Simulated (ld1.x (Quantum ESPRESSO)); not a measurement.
# How hard is this Lr PAW potential?

lawrencium, PAW, made with ld1.x (Quantum ESPRESSO) 7.5 (Wu–Cohen, scalar-relativistic). Core [Xe] 4f14 5d10, reference 5f14 6s2 6p6 6d0 7s1 7p0 (charge +2). Waves: 6s (bound): rcut 1.50, rcutus 2.00 bohr; 7s (bound): rcut 1.50, rcutus 2.00 bohr; 6p (bound): rcut 2.10, rcutus 2.55 bohr; 7p (bound, empty): rcut 2.10, rcutus 2.55 bohr; 6d (bound, empty): rcut 3.25, rcutus 3.65 bohr; 6d channel at 2.5 Ry: rcut 3.25, rcutus 3.65 bohr; 5f (bound): rcut 1.15, rcutus 1.55 bohr; 5f channel at -1.35 Ry: rcut 1.15, rcutus 1.55 bohr. Local part: all-electron potential smoothed inside 2.30 bohr (lloc = -2). Core correction: Bessel-smoothed model core, default radius (core density twice the valence density). Augmentation charge: BESSEL, radius 0.85 bohr.

The pseudo-atom Hamiltonian at the reference potential is diagonalised in spherical Bessel functions j_l(qr) that vanish at 20 bohr, with q² up to the cutoff. All-electron valence levels (Ry): 6s -6.4454, 7s -1.3377, 6p -3.4005, 7p -0.8376, 6d -1.1406, 5f -2.0768.

Task: How do the lowest levels (Ry) of each channel move with the cutoff, and are there ghosts?

Result:

| cutoff (Ry) | s #1 | s #2 | s #3 | p #1 | p #2 | d #1 | d #2 | f #1 | Σ f·Δε (mRy) |
| --- | --- | --- | --- | --- | --- | --- | --- | --- | --- |
| 8 | -6.3786 | -1.2601 | -0.5071 | -3.3787 | -0.7647 | -1.1404 | -0.4278 | -0.3447 | 24591.8 |
| 12 | -6.4391 | -1.3007 | -0.5199 | -3.3994 | -0.7906 | -1.1405 | -0.4293 | -0.3583 | 24116.2 |
| 18 | -6.4447 | -1.3297 | -0.5289 | -3.4003 | -0.8321 | -1.1406 | -0.4294 | -0.4990 | 22101.4 |
| 30 | -6.4454 | -1.3376 | -0.5313 | -3.4005 | -0.8373 | -1.1406 | -0.4294 | -1.6445 | 6054.0 |
| 40 | -6.4454 | -1.3377 | -0.5314 | -3.4005 | -0.8375 | -1.1406 | -0.4294 | -1.9833 | 1309.5 |
| 50 | -6.4454 | -1.3377 | -0.5314 | -3.4005 | -0.8376 | -1.1406 | -0.4294 | -2.0679 | 125.6 |
| 60 | -6.4454 | -1.3377 | -0.5314 | -3.4005 | -0.8376 | -1.1406 | -0.4294 | -2.0751 | 24.1 |
| 80 | -6.4454 | -1.3378 | -0.5314 | -3.4005 | -0.8376 | -1.1406 | -0.4294 | -2.0762 | 9.4 |
| 110 | -6.4454 | -1.3378 | -0.5314 | -3.4005 | -0.8376 | -1.1406 | -0.4294 | -2.0767 | 2.2 |
| 140 | -6.4454 | -1.3378 | -0.5314 | -3.4005 | -0.8376 | -1.1406 | -0.4294 | -2.0768 | 0.6 |
| 180 | -6.4454 | -1.3378 | -0.5314 | -3.4005 | -0.8376 | -1.1406 | -0.4294 | -2.0768 | 0.1 |
| 400 | -6.4454 | -1.3378 | -0.5314 | -3.4005 | -0.8376 | -1.1406 | -0.4294 | -2.0768 | 0.0 |

Result: no extra level below or beside the all-electron valence levels (s, p, d, f tested); 10 mRy is reached at 80 Ry and 1 mRy at 140 Ry.

Test run stopped at test 1 of 7 (negative rho).

Timing: the calculation behind this took 1.4 s of wall time on one thread (processor not recorded).
